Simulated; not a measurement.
Rn XL, configuration [Kr] 4d10 4f1 (the NIST ground configuration).

Method: scalar-relativistic Kohn-Sham, BLYP, spin-polarised, spherical densities, finite nucleus; open shells are filled with parallel spins first (spin-orbit coupling, left out, can overturn this in heavy ions); Fermi nuclear charge, rms radius 5.6915 fm; computed with a radial shooting solver on a logarithmic mesh with Libxc functionals.

Energy parts (hartree):
part                       energy
total                 -22658.4631
kinetic                26091.7352
electron-nucleus      -53928.5542
Hartree                 5532.5494
exchange-correlation    -354.1935

Orbitals (lengths in bohr, moments of r in powers of bohr; <r^-3> diverges for s and p1/2):
orbital  occ.  eigenvalue (hartree)  <r^-3>      <r^2>
1s up       1             -3681.691       -  0.0003153
1s down     1             -3681.692       -  0.0003153
2s up       1             -719.4525       -   0.004754
2s down     1             -719.4502       -   0.004754
2p up       3             -619.4026   35840   0.004120
2p down     3             -619.4007   35840   0.004120
3s up       1             -221.1825       -    0.03016
3s down     1             -221.1212       -    0.03015
3p up       3             -192.7983    8582    0.03150
3p down     3             -192.7351    8587    0.03148
3d up       5             -165.8157    1007    0.02603
3d down     5             -165.7672    1007    0.02601
4s up       1             -92.41216       -     0.1276
4s down     1             -92.32789       -     0.1276
4p up       3             -82.36230    2591     0.1410
4p down     3             -82.28360    2588     0.1411
4d up       5             -71.83283   292.5     0.1443
4d down     5             -71.75381   292.1     0.1444
4f up       1             -61.43575   70.78     0.1254
4f down     0             -61.34172   70.72     0.1255

The highest occupied level is 4f up at -1671.8 eV. Summed over all electrons, <r^2> = 3.215 bohr^2, which gives a Langevin (diamagnetic) susceptibility term of -2.55 x 10^-6 cm^3/mol. Spin moment in Bohr magnetons: 1. The density falls to 0.001 e/bohr^3 at r = 1.01 bohr. The spin density at the nucleus is -12.70 e/bohr^3 (1s 0.04, 2s -3.11, 3s -29.75, 4s 20.12). For comparison, the ionisation energy in NIST's Atomic Spectra Database is 1720 eV (theoretical). In exact Kohn-Sham theory the highest level is minus the ionisation energy, but local and semilocal functionals leave it too shallow, through self-interaction and a potential that decays too fast; potentials with the right tail come closer. The electron density at the nucleus is 4.093e+06 e/bohr^3 (large components only).

Time and hardware: the run behind this took 0.19 s of wall time on one thread (processor not recorded).
